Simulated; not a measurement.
Ag4+, 43 electrons, occupied as [Kr] 4d7 (the NIST ground configuration). All-electron calculation, scalar-relativistic Kohn-Sham, PBEsol, spin-polarised, spherical densities, finite nucleus; open shells are filled with parallel spins first (spin-orbit coupling, left out, can overturn this in heavy ions); Fermi nuclear charge, rms radius 4.5454 fm. Program: a radial shooting solver on a logarithmic mesh with Libxc functionals.

Unscreened Slater integrals over Kohn-Sham orbitals (cm^-1). They are taken over the spin-up orbitals.

| integral | value |
|---|---|
| F0(4d,4d) | 165820 |
| F2(4d,4d) | 84113 |
| F4(4d,4d) | 55557 |
| F0(4d,4p) | 181230 |
| F2(4d,4p) | 91248 |
| G1(4d,4p) | 115470 |
| G3(4d,4p) | 71104 |
| F0(4d,4s) | 186750 |
| G2(4d,4s) | 86177 |
| F0(4p,4p) | 202010 |
| F2(4p,4p) | 106260 |
| F0(4p,4s) | 209830 |
| G1(4p,4s) | 142750 |
| F0(4s,4s) | 218780 |

Derived for the open shells (J is the average intra-shell exchange parameter used in DFT+U). 4d: Racah B = F2/49 - 5 F4/441 = 1087 cm^-1, C = 35 F4/441 = 4409 cm^-1, C/B = 4.06, F4/F2 = 0.661, J = (F2 + F4)/14 = 9976 cm^-1.

Cost: the run behind this needed 0.16 s of wall time on one thread (processor not recorded).
